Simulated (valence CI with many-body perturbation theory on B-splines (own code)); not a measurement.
# Hyperfine factors and g values of Mc⁶⁵⁺

Computed by relativistic CI+MBPT: four valence electrons over a frozen Dirac-Fock core [Kr] 4d10, radial functions for each j: 8 s, 8 p, 9 d, 9 f, 6 g, 3 h, 2 i, with the one-electron correlation potential Σ1, the two-electron term Σ2, the three-electron term Σ3, Breit, model QED; selected CI, second order for the rest, scaled by the run's own slope (own B-spline code, finite nucleus).

No measured spectrum was set against this ion. As an estimate, large intervals hold to a few tenths of a per cent, small ones and those within an open d or f shell to about a per cent. Only levels of the ground parity were solved; by the run's estimate the other parity begins above the list, which can be wrong where configurations are misplaced. The start configuration was taken from a lighter ion of the sequence.

A/g_I is the dipole constant over the nuclear g factor μ/I (μ in nuclear magnetons, uniformly magnetised nucleus), B/Q the quadrupole constant per barn. Both hold the static response of the core; the bare values leave it out. Large factors of s and p1/2 electrons are usually good to 5 to 10 %; those of open d and f shells near neutrality can be off by tens of per cent, and small factors of p3/2, d and f electrons come from cancelling terms and can be off by a factor of two or in sign, in half-filled shells by more. B is blank for J = 1/2, where it vanishes, and for nearly pure S terms. Energies count from the lowest level. Levels with J = 0 are left out.

Levels are named by their leading jj configuration (3d3/2^4 stands for four electrons in 3d with j = 3/2), which in mixed levels can hold well under half, so a name can repeat and another be missing. Letters in brackets count levels of one name in rising energy.

| Level | E (cm⁻¹) | g | A/g_I (MHz) | A/g_I bare | B/Q (MHz/b) | B/Q bare |
| --- | --- | --- | --- | --- | --- | --- |
| (4f5/2^4) J=4 | 0 | 0.802 | 33100 | 32600 | -28400 | -25400 |
| (4f5/2^4) J=2 | 61248 | 0.846 | 32100 | 32200 | 22700 | 20300 |
| (4f5/2^3 4f7/2) J=5 [a] | 368710 | 0.949 | 25200 | 25700 | -19700 | -17700 |
| (4f5/2^3 4f7/2) J=4 [a] | 401900 | 0.936 | 26700 | 27400 | -24800 | -21800 |
| (4f5/2^3 4f7/2) J=1 [a] | 419520 | 0.288 | 62900 | 59600 | 5120 | 4460 |
| (4f5/2^3 4f7/2) J=6 [a] | 426330 | 0.956 | 25300 | 26000 | 660 | 359 |
| (4f5/2^3 4f7/2) J=7 | 431800 | 0.970 | 24800 | 25700 | 19800 | 17100 |
| (4f5/2^3 4f7/2) J=8 | 435470 | 0.980 | 24400 | 25300 | 39600 | 34100 |
| (4f5/2^3 4f7/2) J=3 [a] | 435680 | 0.927 | 27400 | 28000 | -25100 | -22000 |
| (4f5/2^3 4f7/2) J=2 [a] | 440480 | 0.788 | 34600 | 34200 | -10600 | -9060 |
| (4f5/2^3 4f7/2) J=3 [b] | 449560 | 1.073 | 18700 | 20000 | 28200 | 24800 |
| (4f5/2^3 4f7/2) J=2 [b] | 466670 | 1.252 | 9840 | 12600 | -11700 | -10900 |
| (4f5/2^3 4f7/2) J=5 [b] | 488960 | 1.030 | 21400 | 22600 | 6840 | 5250 |
| (4f5/2^3 4f7/2) J=4 [b] | 526370 | 1.089 | 18200 | 19800 | 34500 | 30000 |
| (4f5/2^3 4f7/2) J=1 [b] | 558370 | 1.489 | -5770 | -2280 | 9060 | 7850 |
| (4f5/2^3 4f7/2) J=6 [b] | 589200 | 1.025 | 22000 | 23200 | 41200 | 35700 |
| (4f5/2^3 4f7/2) J=4 [c] | 592500 | 1.047 | 20600 | 21900 | 14300 | 12400 |
| (4f5/2^3 4f7/2) J=3 [c] | 628820 | 1.105 | 17100 | 18700 | 7370 | 6190 |
| (4f5/2^3 4f7/2) J=5 [c] | 629970 | 1.058 | 20500 | 22000 | 65700 | 57900 |
| (4f5/2^3 4f7/2) J=2 [c] | 631690 | 1.203 | 11000 | 13000 | 30600 | 27000 |
| (4f5/2^2 4f7/2^2) J=6 [a] | 768630 | 1.025 | 20900 | 21800 | -11300 | -10200 |
| (4f5/2^2 4f7/2^2) J=7 [a] | 802620 | 1.039 | 20700 | 21900 | 4060 | 3200 |
| (4f5/2^2 4f7/2^2) J=8 [a] | 814580 | 1.047 | 20500 | 21800 | 19900 | 16800 |
| (4f5/2^2 4f7/2^2) J=4 [a] | 823680 | 0.990 | 23800 | 24800 | -24000 | -20800 |
| (4f5/2^2 4f7/2^2) J=5 [a] | 823740 | 1.079 | 18000 | 19300 | -10400 | -9600 |
| (4f5/2^2 4f7/2^2) J=2 [a] | 834300 | 0.979 | 24000 | 24800 | 3760 | 3040 |
| (4f5/2^2 4f7/2^2) J=3 [a] | 839040 | 0.962 | 24800 | 25400 | -18100 | -15900 |
| (4f5/2^2 4f7/2^2) J=1 [a] | 851650 | 0.997 | 23500 | 24600 | -3320 | -3060 |
| (4f5/2^2 4f7/2^2) J=9 | 852230 | 1.025 | 21500 | 22600 | 55400 | 48500 |
| (4f5/2^2 4f7/2^2) J=2 [b] | 854090 | 1.325 | 4150 | 6870 | 4270 | 3730 |
| (4f5/2^2 4f7/2^2) J=8 [b] | 860150 | 1.006 | 22500 | 23400 | 29600 | 26300 |
| (4f5/2^2 4f7/2^2) J=4 [b] | 866020 | 1.202 | 11100 | 13100 | 8560 | 6840 |
| (4f5/2^2 4f7/2^2) J=6 [b] | 876530 | 1.019 | 21900 | 23000 | 14.7 | 0.290 |
| (4f5/2^2 4f7/2^2) J=5 [b] | 879060 | 1.021 | 22300 | 23500 | -7000 | -6160 |
| (4f5/2^2 4f7/2^2) J=4 [c] | 879490 | 1.098 | 16300 | 17500 | 19100 | 16900 |
| (4f5/2^2 4f7/2^2) J=2 [c] | 880480 | 0.719 | 39400 | 38800 | 1930 | 2130 |
| (4f5/2^2 4f7/2^2) J=7 [b] | 889140 | 1.024 | 22000 | 23200 | 18300 | 16000 |
| (4f5/2^2 4f7/2^2) J=3 [b] | 889430 | 1.160 | 13100 | 14800 | 13200 | 11600 |

Run time: the run behind this took 3.5 min on one thread of Intel Xeon at 2.3 GHz. The host was shared with other jobs, which can slow a run.
